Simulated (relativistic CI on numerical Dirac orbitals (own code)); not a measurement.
## What each ingredient does to the levels of Og VII

Base calculation: Dirac-Coulomb-Breit CI, separate exchange-only KLI orbitals for each configuration, QED by a radiative potential, unscaled Slater integrals.

CI space (outside the closed core [Rn] 5f14): 6d10 7s2, 6d10 7s 7p, 6d10 7s 7d, 6d9 7s2 6f, 6d9 7s2 7p, 6d10 7s 7f, 6d10 7s 6f, 6d10 7s 8s, 6d9 7s2 6g, 6d10 7p2, 6d9 6f 7p2, 6d9 7p3, 6d10 6f2, 6d9 6f3, 6d9 6f2 7p, 6d10 6f 7p. Double excitations out of closed p, d and f shells are left out; levels of such configurations are missing from the list, as are those of other unlisted configurations, and high levels can miss mixing partners. These lack a partner that the ground configuration has and come out too high: 6d9 7s2 6g.

The lowest level and the first level of each name with at least 55 % of one term (blank where a level has no safe partner in the second run):

```tsv
Level	Base (cm⁻¹)	Shift (cm⁻¹)
6d10 7s2 1S_0	0	0
6d10 7s 7p 3P°_0	95371	-34940
6d10 7s 7p 3P°_1	106021	-45590
6d10 7s 7p 3P°_2	225733	-165302
6d9 7s2 7p 3F°_2	236762	+156861
6d10 7s 7p 1P°_1	237431	-146620
6d10 7p2 3P_0	251452	-93960
6d9 7s2 7p 3F°_4	310405	+83218
6d9 7s2 7p 1P°_1	318971	+83086
6d9 7s2 7p 3D°_3	321589	
6d10 7s 6f 3F°_3	338778	-197762
6d10 7s 6f 3F°_2	339139	-198123
6d10 7s 6f 3F°_4	342743	-201726
6d10 7s 6f 1F°_3	353031	-201941
6d10 7p2 3P_1	359661	-202170
6d9 7s2 7p 3P°_0	362345	+26085
6d10 7s 7d 3D_1	371110	-170836
6d10 7s 7d 3D_2	372314	-172041
6d10 7s 8s 3S_1	374499	-113873
6d10 7s 8s 1S_0	379708	-111303
6d10 7s 7d 3D_3	382208	-181934
6d10 7s 7d 1D_2	392241	-181471
```

At this charge configurations can still be misplaced by up to about 7 % of their energy. Levels and lines within the n = 5 or 6 shells can be off by up to 10 % or somewhat more, and those that change n by about 2 %, since core polarisation is missing.

One thing was changed in a second run, which moved the levels as shown. Which?
A. configuration mixing switched off
B. one mean potential for all configurations
C. Breit term removed
D. non-relativistic limit
E. QED terms removed

D. Non-relativistic limit. Without relativity the fine structure collapses and s electrons lose their extra binding.

LS names give the leading component of a level, which can be under half, so a name can repeat, a term be missing and a line seem to break the LS rules.

Timing: of two timed runs behind this, the shorter needed 3.3 s of wall time and the longer 4.6 s, on one thread of Arm Neoverse N1. The hosts were shared, so the times are rough.
